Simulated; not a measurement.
`CN([SiH3])[SiH2]O` + `BC` → `CB[SiH2]O` + `CN[SiH3]`  (formal exchange of groups at the Si–N bond)

Computed with an electronic-structure code on PBE0-D4/def2-TZVP structures; ΔE is electronic, products minus reactants. CCSD(T)/CBS adds triple-zeta CCSD(T) − MP2 to the extrapolated MP2 energy (def2 sets, frozen cores). This one scheme is used for every species. Functionals use def2-TZVPP. B3LYP here is the variant with VWN-RPA as its local correlation; programs differ in this. Each species was taken in one conformer, which may not be the lowest.

`CN([SiH3])[SiH2]O`:

```xyz
14

C    -0.210   -1.544    0.171
N    -0.155   -0.085    0.228
Si   -1.679    0.733    0.228
Si    1.364    0.707    0.090
O     1.901    0.979   -1.444
H     0.765   -1.976    0.410
H    -0.508   -1.912   -0.818
H    -0.925   -1.938    0.901
H    -2.492    0.283    1.393
H    -1.429    2.193    0.305
H    -2.467    0.426   -0.999
H     1.239    2.057    0.678
H     2.346   -0.161    0.796
H     2.251    0.237   -1.939
```

`BC`:

Cartesian coordinates in Å:
```
B -0.001 -0.878 0.045
C 0.079 0.665 -0.049
H -0.260 -1.542 -0.919
H 0.128 -1.438 1.097
H 0.339 1.058 -1.034
H -0.963 0.986 0.135
H 0.678 1.148 0.724
```

`CB[SiH2]O`:

Z-matrix (Å, degrees):
```
C
B 1 1.552
H 1 1.092 2 116.0
H 1 1.105 2 103.8 3 -116.7
H 1 1.093 2 114.3 3 129.6
Si 2 2.014 1 125.0 3 20.2
H 2 1.203 1 118.3 3 -163.6
O 6 1.660 2 115.5 1 -7.6
H 6 1.498 2 108.2 1 116.8
H 6 1.489 2 110.2 1 -126.1
H 8 0.957 6 117.3 2 58.9
```

`CN[SiH3]`:

```xyz
10

C    -1.234    0.636   -0.165
N    -0.360   -0.518   -0.181
Si    1.289   -0.448    0.288
H    -2.278    0.332   -0.056
H    -0.992    1.264    0.696
H    -1.154    1.264   -1.063
H    -0.623   -1.215   -0.858
H     1.368    0.113    1.664
H     2.163    0.407   -0.574
H     1.821   -1.835    0.250
```

```csv
level,ΔE (kJ/mol),difference from CCSD(T)/CBS
PBE-D4,82.2,-18.9
r2SCAN-D4,93.5,-7.6
B3LYP-D4,97.2,-3.9
ωB97X-V,95.8,-5.3
ωB97M-V,101.8,0.7
PBE,77.1,-24.0
r2SCAN,92.1,-9.0
PBE0,83.6,-17.5
SCS-MP2/def2-TZVPP,108.4,7.3
CCSD/def2-TZVPP,100.4,-0.7
CCSD(T)/def2-TZVPP,101.4,0.3
HF/def2-QZVPP,103.3,2.2
MP2/def2-QZVPP,111.1,10.0
SCS-MP2/def2-QZVPP,108.5,7.4
MP2/CBS(def2),110.5,9.4
CCSD/CBS(def2),100.0,-1.1
CCSD(T)/CBS,101.1,0
```

Largest T1 diagnostic among the species: 0.011.

The D4 term adds +8.2 kJ/mol with B3LYP and +4.5 kJ/mol with PBE0; it sums over pairs of atoms, weighted by their polarisabilities, and B3LYP, whose exchange is more repulsive, gets the larger term. From PBE to PBE0 (25 % exact exchange), in def2-TZVPP and without D4, ΔE moves by +6.5 kJ/mol.

CCSD(T)/CBS has its own doubt, a few kJ/mol and more with outer-core shells, so smaller differences from it don't rank the levels.

Wall-clock times of runs on species here (7 to 14 atoms): PBE-D4/def2-TZVPP single point (4 runs), 1.5 to 7 s each on 2 threads, plus one NVIDIA H100 GPU for one of the runs; B3LYP-D4/def2-TZVPP single point (4 runs), 2.4 to 10 s each on 2 threads, plus one NVIDIA H100 GPU for one of the runs; CCSD(T)/def2-QZVPP single point, 6.5 s on one NVIDIA H100 GPU, with 2 threads; wB97M-V/def2-TZVPP single point (4 runs), 3.8 to 17 s each on 2 threads, plus one NVIDIA H100 GPU for one of the runs; CCSD(T)/def2-TZVPP single point (4 runs), 7 s to 6.2 min each on 2 threads, plus one NVIDIA H100 GPU for one of the runs; PBE0-D4/def2-TZVP vibrational analysis (3 runs), 38 s to 2.8 min each on 2 threads. They ran on AMD EPYC 7R13 or Arm Neoverse V2 (where recorded). Some hosts and some GPUs were shared with other jobs. The program was a development build.
